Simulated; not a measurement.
## Nudged elastic band run: H3C18N

The input (input.yaml):

```yaml
crystal:
  lattice:
    - [7.398, 0.0, 0.0]
    - [-3.699, 6.406856, 0.0]
    - [0.0, 0.0, 13.0]
  atoms:
    - { symbol: C, position: [-0.00319477, 0.00042436, 0.05157635] }
    - { symbol: C, position: [0.21870571, 0.11139394, 0.05156045] }
    - { symbol: C, position: [-0.00229138, 0.33237036, 0.05155921] }
    - { symbol: C, position: [0.21775895, 0.44233835, 0.05158502] }
    - { symbol: C, position: [-0.00463931, 0.66470546, 0.0515426] }
    - { symbol: C, position: [0.22006231, 0.77707129, 0.0515523] }
    - { symbol: C, position: [0.33108573, -0.00096863, 0.05148482] }
    - { symbol: C, position: [0.55120822, 0.10915035, 0.0513729] }
    - { symbol: C, position: [0.32877008, 0.33146043, 0.05155991] }
    - { symbol: C, position: [0.55350506, 0.44377528, 0.05149387] }
    - { symbol: C, position: [0.33011764, 0.66703429, 0.05158396] }
    - { symbol: C, position: [0.55207497, 0.778029, 0.05158635] }
    - { symbol: C, position: [0.66214711, -0.00183405, 0.05149153] }
    - { symbol: C, position: [0.88683427, 0.11052512, 0.05156073] }
    - { symbol: C, position: [0.66356492, 0.33381493, 0.0514285] }
    - { symbol: C, position: [0.88536814, 0.44468595, 0.05150025] }
    - { symbol: C, position: [0.6644397, 0.66565356, 0.05157927] }
    - { symbol: C, position: [0.88448311, 0.77569889, 0.05156985] }
    - { symbol: "N", position: [0.60733442, 0.14664709, 0.32176384] }
    - { symbol: H, position: [0.62039189, 0.08068852, 0.38855675] }
    - { symbol: H, position: [0.48880452, 0.17791919, 0.33342554] }
    - { symbol: H, position: [0.55417141, 0.03151303, 0.26712791] }
basis:
  ecutwfc: 420.0
kpoints:
  mp_grid: { grid: [2, 2, 1] }
hamiltonian:
  xc: pbesol
scf:
  occupations: { method: gaussian, width: 0.02 }
  lower_state_search: "off"
neb:
  images: 5
  f_tol: 0.05
  initial_path: idpp
  max_iterations: 29
  spring: 10.0
  final_atoms:
    - { symbol: C, position: [0.00333185, 2.765e-05, 0.07374056] }
    - { symbol: C, position: [0.22341082, 0.10823837, 0.08128784] }
    - { symbol: C, position: [0.0029486, 0.32967625, 0.07802474] }
    - { symbol: C, position: [0.22570548, 0.44132006, 0.08154133] }
    - { symbol: C, position: [0.00091502, 0.66626186, 0.07189212] }
    - { symbol: C, position: [0.22424923, 0.77850169, 0.0755151] }
    - { symbol: C, position: [0.33145541, -0.00510032, 0.08414112] }
    - { symbol: C, position: [0.56131794, 0.10646705, 0.11069764] }
    - { symbol: C, position: [0.33567775, 0.33142416, 0.08323438] }
    - { symbol: C, position: [0.55914957, 0.44367931, 0.08163496] }
    - { symbol: C, position: [0.33751176, 0.66440635, 0.07774469] }
    - { symbol: C, position: [0.55390969, 0.77160182, 0.07105673] }
    - { symbol: C, position: [0.66517842, 0.00249846, 0.05357826] }
    - { symbol: C, position: [0.89583862, 0.11352679, 0.07104535] }
    - { symbol: C, position: [0.67284172, 0.33628056, 0.08489219] }
    - { symbol: C, position: [0.88891488, 0.44295496, 0.07633693] }
    - { symbol: C, position: [0.66748417, 0.66392953, 0.07397983] }
    - { symbol: C, position: [0.8909101, 0.77626596, 0.07185806] }
    - { symbol: "N", position: [0.58935952, 0.09347095, 0.22256869] }
    - { symbol: H, position: [0.64265506, 0.02403066, -0.02975389] }
    - { symbol: H, position: [0.52617509, 0.16942946, 0.26119774] }
    - { symbol: H, position: [0.50842655, -0.0599093, 0.24532415] }
  order_check: true
```

Command:

```bash
$ dft run input.yaml --threads 1 --pin off --max-ram 3072MiB --backend cpu --events-out ev --progress --plain --runs-dir out
```

Output, in part (warnings, iteration lines):

```
NEB end point (image 0): max|allowed force component| = 2.312e-2 eV/Å (the criterion of neb.relax_end_points is 1.000e-2)
NEB end point (image 6): max|allowed force component| = 1.902e-2 eV/Å (the criterion of neb.relax_end_points is 1.000e-2)
NEB iter   1: max|band force component| = 6.943e0 eV/Å  barrier→ = 21.0647 eV  barrier← = 19.5022 eV  Δτ_max = 0.2000 Å  (67 SCF iters)
NEB iter   2: max|band force component| = 5.927e0 eV/Å  barrier→ = 15.6177 eV  barrier← = 14.0552 eV  Δτ_max = 0.2000 Å  (52 SCF iters)
NEB iter   3: max|band force component| = 4.950e0 eV/Å  barrier→ = 11.3885 eV  barrier← = 9.8261 eV  Δτ_max = 0.2000 Å  (48 SCF iters)
NEB iter   4: max|band force component| = 6.704e0 eV/Å  barrier→ = 8.5689 eV  barrier← = 7.0064 eV  Δτ_max = 0.1087 Å  (48 SCF iters)
NEB iter   5: max|band force component| = 3.016e0 eV/Å  barrier→ = 7.5704 eV  barrier← = 6.0080 eV  Δτ_max = 0.2000 Å  (44 SCF iters)
NEB iter   6: max|band force component| = 2.809e0 eV/Å  barrier→ = 6.9411 eV  barrier← = 5.3786 eV  Δτ_max = 0.2000 Å  (45 SCF iters)
NEB iter   7: max|band force component| = 3.764e0 eV/Å  barrier→ = 6.3764 eV  barrier← = 4.8140 eV  Δτ_max = 0.1011 Å  (44 SCF iters)
NEB iter   8: max|band force component| = 3.373e0 eV/Å  barrier→ = 5.7449 eV  barrier← = 4.1824 eV  Δτ_max = 0.2000 Å  (44 SCF iters)
[... lines left out ...]
NEB iter  29: max|band force component| = 5.020e0 eV/Å  barrier→ = 2.9124 eV  barrier← = 1.3499 eV  CI = image 5  Δτ_max = 0.1988 Å  (42 SCF iters)
Error: NEB band did not converge after 29 iterations: max|band force component| = 5.02e0 eV/Å (threshold 5.0e-2); raise `neb.max_iterations` in a new run, which can start from the last band evaluated (`neb.initial_path`, with `crystal.atoms` and `neb.final_atoms` set to its first and last images), …
```

It did not converge within its limit. The band didn't meet its force threshold, so its energies are provisional: the largest band force was still 5.02 eV/Å, and over the last iterations the top moved between 2.91 and 3.25 eV. Neighbouring images lie up to 1.9 Å apart, so the band is torn or far too coarse. Limits of this set-up: slab without dipole correction, no dispersion correction for a molecule that may bind weakly.

Final band (atoms are numbered from 1 in the order of the input):

```csv
image,path coordinate (Å),energy (eV),N19–H20 (Å),C8–N19 (Å),C13–H20 (Å)
0,0.00,0.00,1.02,3.53,4.46
1,1.93,0.00,1.02,3.62,3.73
2,3.86,0.00,1.02,3.32,2.98
3,5.79,0.16,1.03,2.99,2.35
4,7.71,2.81,2.15,1.51,1.07
5,9.64,2.91,3.29,1.48,1.01
6,11.27,1.56,3.37,1.48,1.12
```

The run took 20 min on 1 thread of Intel(R) Xeon(R) Platinum 8259CL CPU @ 2.50GHz (Skylake/Cascade Lake), on a shared host, peak memory 1.1 GiB.
